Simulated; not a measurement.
Ideal-gas functions of `O[Si@H]1O[C@H]1F` at 600 K and 1 bar, from a frequency run at PBE0-D4/def2-TZVP.

Molar mass 94.12 g/mol, point group C1 (symmetry number 1), electronic degeneracy 1, moments of inertia 66.62, 152.586, 189.085 u Å². Harmonic wavenumbers (cm⁻¹, unscaled): 139, 242, 370, 396, 497, 602, 722, 741, 802, 886, 952, 1049, 1127, 1190, 1351, 2312, 3137, 3898.

Use S(trans) = R[1.5 ln M + 2.5 ln T − 1.1517]; rotational temperatures θ = 24.2544 K / I; S(rot) = R[ln(√π/σ · √(T³/θAθBθC)) + 1.5]; for each mode x = 1.438777 ν̃/T, S = R[x/(eˣ − 1) − ln(1 − e⁻ˣ)] and H = RT x/(eˣ − 1); 1 cm⁻¹ = 0.0119627 kJ/mol; R = 8.31446 J/(mol·K).

By hand: the entropy, in J/(mol·K).

Translation 180.1. Rotation: θ = 0.3641, 0.159, 0.1283 K, giving 117.4. Vibration, mode by mode: 17.49, 12.95, 9.58, 9.05, 7.33, 5.95, 4.72, 4.55, 4.05, 3.45, 3.05, 2.54, 2.19, 1.94, 1.43, 0.21, 0.04, 0.01, in all 90.5. Electronic 0.0. Sum 388.0 J/(mol·K).

By hand: H − E and G − E in kJ/mol, counted from the electronic energy.

Zero-point energy ½ × 20413 × 0.0119627 = 122.1; thermal vibration 30.6; translation, rotation and pV give 4 RT = 20.0. H − E = 172.7 kJ/mol, and G − E = 172.7 − 600 × 388.0/1000 = -60.1 kJ/mol.

Vibration gives 23 % of the entropy, 17.5 J/(mol·K) of it from the mode under 150 cm⁻¹: soft modes count most, and the harmonic formula is weakest for them. The sum counts one conformer and one mirror image; others add a mixing term.

Wall-clock times of runs on this molecule (8 atoms): PBE0-D4/def2-TZVP relaxation, 35 s; PBE0-D4/def2-TZVP vibrational analysis, 2.4 min. They ran on 2 threads of Arm Neoverse V1. The hosts were shared, so the times are rough. The program was a development build.
